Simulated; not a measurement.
The astatine ion At72+, configuration [Ne] 3s2 3p1.

Calculated with a radial shooting solver on a logarithmic mesh with Libxc functionals: scalar-relativistic Kohn-Sham, BLYP, spin-polarised, spherical densities, finite nucleus; open shells are filled with parallel spins first (spin-orbit coupling, left out, can overturn this in heavy ions); Fermi nuclear charge, rms radius 5.5391 fm.

Energy parts (hartree):
part                       energy
total                 -16147.1213
kinetic                19203.1305
electron-nucleus      -36387.3320
Hartree                 1217.7581
exchange-correlation    -180.6779

Orbitals (lengths in bohr, moments of r in powers of bohr):
\begin{tabular}{lrrrrr}
orbital & occ. & eigenvalue (hartree) & <1/r> & <r^4> & <r> \\ \hline
1s up & 1 & -3767.392 & 107.2 & 2.944e-07 & 0.01528 \\
1s down & 1 & -3767.216 & 107.2 & 2.944e-07 & 0.01528 \\
2s up & 1 & -871.5964 & 25.53 & 0.00003952 & 0.06357 \\
2s down & 1 & -871.4550 & 25.53 & 0.00003948 & 0.06356 \\
2p up & 3 & -777.8366 & 22.13 & 0.00003287 & 0.05793 \\
2p down & 3 & -777.6469 & 22.13 & 0.00003284 & 0.05792 \\
3s up & 1 & -355.1963 & 10.28 & 0.001060 & 0.1535 \\
3s down & 1 & -354.4933 & 10.28 & 0.001062 & 0.1535 \\
3p up & 1 & -327.9097 & 9.302 & 0.001101 & 0.1527 \\
3p down & 0 & -327.2141 & 9.302 & 0.001103 & 0.1527 \\
\end{tabular}

The highest occupied level is 3p up at -8922.9 eV. For comparison, the ionisation energy in NIST's Atomic Spectra Database is 9500 eV (theoretical). In exact Kohn-Sham theory the highest level is minus the ionisation energy, but local and semilocal functionals leave it too shallow, through self-interaction and a potential that decays too fast; potentials with the right tail come closer. Summed over all electrons, <r^2> = 0.1156 bohr^2, which gives a Langevin (diamagnetic) susceptibility term of -0.0915 x 10^-6 cm^3/mol. The density falls to 0.001 e/bohr^3 at r = 0.46 bohr. Spin moment in Bohr magnetons: 1. The spin density at the nucleus is -117.4 e/bohr^3 (1s -113.3, 2s -4.5, 3s 0.4).

Time and hardware: the calculation behind this took 0.14 s of wall time on one thread (processor not recorded).
